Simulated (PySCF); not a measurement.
## Computed structure and properties of Ac(HCS2)3

System: Ac(HCS2)3 (singlet); start: template (D3). Method: PySCF 2.14.0, RKS TPSS, Ac Stuttgart RSC 1997 with ECP60, S def2-SVP, C def2-SVP, H def2-SVP; non-relativistic Hamiltonian with scalar-relativistic core potentials where named; density fitting; no spin-orbit coupling.

Input of the relaxation:

```python
mol = gto.M(atom='''
Ac    -0.00000     0.00000     0.00000
S      2.62381    -0.38177     1.42470
S      2.62381     0.38177    -1.42470
C      3.42380    -0.00000    -0.00000
H      4.51382    -0.00000    -0.00000
S     -0.98128     2.46318     1.42470
S     -1.64253     2.08140    -1.42470
C     -1.71190     2.96510     0.00000
H     -2.25691     3.90908     0.00000
S     -1.64253    -2.08140     1.42470
S     -0.98128    -2.46317    -1.42470
C     -1.71190    -2.96510    -0.00000
H     -2.25691    -3.90908    -0.00000''',
    basis={'Ac': 'Stuttgart RSC 1997', 'S': 'def2-SVP', 'C': 'def2-SVP', 'H': 'def2-SVP'},
    ecp={'Ac': 'Stuttgart RSC 1997'},
    charge=0, spin=0)
mf = dft.RKS(mol, xc='TPSS')
mf.grids.atom_grid = (50, 194)  # f atoms: unpruned, at least (60, 302)
mf = mf.density_fit()  # fitting sets: Ac AutoAux, S def2-universal-JKFIT, C def2-universal-JKFIT, H def2-universal-JKFIT
mf.conv_tol = 1e-08; mf.max_cycle = 55
mf.kernel(dm0)  # dm0: converged density of the start geometry
# quasi-Newton relaxation in Cartesian coordinates to a largest gradient under 0.00045 Eh/bohr, steps kept in the point group
```

Run from Python with OMP_NUM_THREADS=4; the lines above give its settings. Where DIIS fails, smearing, a level shift and second-order steps follow.
It took 3.1 min on 4 threads of Intel(R) Xeon(R) 6975P-C (Granite Rapids) (shared host), from the converged density of the start.

Course of the relaxation:

```
step  energy above end (eV)  largest force component within the symmetry (eV/Å)
   0                 0.2170                                               1.062
   1                 0.0546                                               0.421
   2                 0.0093                                               0.121
   3                 0.0035                                               0.051
   4                 0.0016                                               0.037
   5                 0.0006                                               0.035
   6                 0.0001                                               0.017
   7                 0.0000                                               0.004
```

Relaxed geometry (D3):

```xyz
13

Ac    0.0000    0.0000    0.0000
S     2.6108   -0.3836    1.4869
S     2.6108    0.3835   -1.4869
C     3.3409    0.0000    0.0000
H     4.4445    0.0000    0.0000
S    -0.9732    2.4528    1.4869
S    -1.6375    2.0692   -1.4869
C    -1.6705    2.8933    0.0000
H    -2.2222    3.8490    0.0000
S    -1.6376   -2.0692    1.4869
S    -0.9732   -2.4528   -1.4869
C    -1.6705   -2.8933    0.0000
H    -2.2222   -3.8490    0.0000
```

| contact | Å |
| --- | --- |
| Ac1–S3 (HCS2) | 3.029 |
| Ac1–S7 (HCS2) | 3.029 |
| Ac1–S10 (HCS2) | 3.029 |

On the finer grid (75, 302):

```json
{"HOMO": "-6.44 eV", "LUMO": "-3.64 eV", "Dipole about the centre of mass": "0.00 D", "Set of Mulliken populations of Ac1 outside the core potential": "s 4.39, p 12.15, d 11.07, f 0.44", "D3(BJ) dispersion energy (not in the energies)": "-1.117 eV"}
```

```
atom  Mulliken (e)  Löwdin (e)  spin (e)
 Ac1          0.95       -1.06      0.00
  S2         -0.18        0.25      0.00
  S3         -0.18        0.25      0.00
  C4         -0.09       -0.18      0.00
  H5          0.13        0.04      0.00
  S6         -0.18        0.25      0.00
  S7         -0.18        0.25      0.00
  C8         -0.09       -0.18      0.00
  H9          0.13        0.04      0.00
 S10         -0.18        0.25      0.00
 S11         -0.18        0.25      0.00
 C12         -0.09       -0.18      0.00
 H13          0.13        0.04      0.00
```

No frequency check is given for this geometry.

Taking off one HCS2 (charge -1, singlet; the rest: singlet) in vacuum, both parts rigid, costs 7.52 eV; the small basis without counterpoise inflates it. Most of it is the attraction of opposite charges; other ways to part are cheaper, and one spin state was tried for the rest.

Rigid scan of HCS2 along the line from its metal:

```tsv
distance to the donors' midpoint (Å)	energy (eV)
2.31	0.339
2.41	0.138
2.51	0.032
2.61	0.000
2.71	0.028
2.81	0.102
3.01	0.343
3.31	0.831
3.71	1.534
```

One start shape was tried, so this needn't be the lowest isomer.
